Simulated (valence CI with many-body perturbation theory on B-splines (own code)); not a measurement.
## Which ion has this spectrum?

A relativistic CI+MBPT calculation for an atom or ion with 23 electrons gives these levels (eV):

```csv
J,Parity,E,g
5/2,even,0.00,1.20
5/2,even,303.81,1.29
11/2,even,318.02,1.07
7/2,even,318.77,1.15
3/2,even,323.64,1.08
9/2,even,329.00,1.11
5/2,even,336.57,1.11
7/2,even,342.34,1.04
1/2,even,346.65,1.66
3/2,even,374.38,0.80
5/2,even,621.41,1.33
11/2,even,632.06,1.08
7/2,even,634.23,1.20
9/2,even,636.07,1.13
```

The energies are calculated, and their last digits are not significant.

(1) Which is it?
A. No79+
B. Es76+
C. Db82+
D. Fm77+

Results:

(1) A. No79+, ground level (3d3/2^4 3d5/2) J=5/2.

Cost: the calculation behind this took 38 s on one thread of Intel Xeon at 2.3 GHz. The host was shared, so the time is rough.
